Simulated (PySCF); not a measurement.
Zn(NH2)(SH) (H3NSZn), SMILES [NH2][Zn][SH]. Heavy atoms are numbered as in [Zn:1]([NH2:2])[SH:5]. Hydrogens are named by the atom that carries them.

Geometry: B3LYP-D3(BJ)/def2-TZVP. Other conformers were not sampled.

Method: PBE0/def2-TZVPD in PySCF.

ESP charges are fitted to the potential on shells at 1.4 to 2.0 van der Waals radii. Atomic charges (e), one atom of each kind:

```
atom      meta-Löwdin  ESP fit    IAO
--------  -----------  -------  -----
Zn1              1.16     0.63   1.28
N2 (NH2)        -1.00    -0.87  -1.18
H on N2          0.21     0.27   0.26
S5 (SH)         -0.69    -0.40  -0.73
H on S5          0.10     0.10   0.10
```
